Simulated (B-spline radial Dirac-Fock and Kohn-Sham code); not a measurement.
**Run log: At³⁺**

ΔSCF core binding energies without Breit or QED terms, calculated with a B-spline atomic structure program. Keys: rel is the Hamiltonian (dirac, or spin-free x2c and nr, where L3 and M5 stand for the whole 2p and 3d shells), method is hf or an exchange,correlation pair (spin-unpolarised, also for the hole states), nuc the nuclear model, radius_factor scales its radius, rmax is the box in bohr, h the logarithmic mesh step, order the B-spline order, points the quadrature points per cell, c_factor scales the speed of light, and damp, ndamp, maxit and tol steer the iteration. The run stops when the commutator error falls below 10·tol·max(1, Z/10), or the numerical noise floor, and the energy has settled to about 1e-8 Ha; the virial ratio is −V/T.

Input (task.json):

```json
{"items": [{"Z": 85, "q": 3, "cfg": [[1, 0, 2], [2, 0, 2], [2, 1, 6], [3, 0, 2], [3, 1, 6], [3, 2, 10], [4, 0, 2], [4, 1, 6], [4, 2, 10], [4, 3, 14], [5, 0, 2], [5, 1, 6], [5, 2, 10], [6, 0, 2], [6, 1, 2]], "A": 210, "rrms": 5.5391, "do": "settings", "holes": ["K", "L3", "M5"],
  "settings": [{"rel": "dirac", "method": "hf", "nuc": "fermi", "radius_factor": 1.0, "rmax": 45.0, "h": 0.3, "order": 8, "points": 10, "c_factor": 1.0, "maxit": 60, "damp": 0.5, "ndamp": 3, "tol": 1e-08}]}]}
```

Command: `python xray2_run.py task.json out`

Ground-state iterations:

```
iter   energy (Ha)        error
   1   -22905.95126879  2.45e+00
   2   -22907.63892351  1.03e-01
   3   -22907.70441345  4.23e-02
   4   -22907.71250578  1.90e-02
   5   -22907.71391176  3.05e-03
   6   -22907.71400166  4.45e-04
   7   -22907.71400319  7.11e-05
   8   -22907.71400325  2.43e-05
   9   -22907.71400326  1.41e-06
  10   -22907.71400326  1.13e-07
```

The ground state converged in 10 iterations, with total energy -22907.71400 Ha, virial ratio 1.84857 and highest orbital energy -35.56 eV. ΔSCF binding energies: K (1s) 96318.2 eV, L3 (2p3/2) 14291.3 eV, M5 (3d5/2) 2826.0 eV.
